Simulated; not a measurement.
Results of a calculation; reference values are marked as such.
The cadmium ion Cd3+, 45 electrons, occupied as [Kr] 4d7 4f2 (not the ground configuration). Level of theory: Dirac Kohn-Sham, PBE, spin-unpolarised, spherical densities, finite nucleus; open shells are shared between the two j in proportion to 2j + 1; Fermi nuclear charge, rms radius 4.6087 fm (a radial shooting solver on a logarithmic mesh with Libxc functionals).

Spin-orbit splittings of the eigenvalues, e(l+1/2) - e(l-1/2), with zeta = 2 splitting/(2l+1) and mean radii in bohr:

shell  occ.  splitting (eV)  zeta (eV)  <r> j=l-1/2  <r> j=l+1/2
2p        6           192.5      128.3       0.1112       0.1164
3p        6           34.42      22.95       0.3492       0.3602
3d       10           7.001      2.801       0.3323       0.3358
4p        6           6.127      4.084       0.9174       0.9447
4d        7          0.8707     0.3483        1.122        1.133
4f        2         0.01010   0.002885        3.034        3.039

The calculation behind this took 0.17 s of wall time on one thread (processor not recorded).
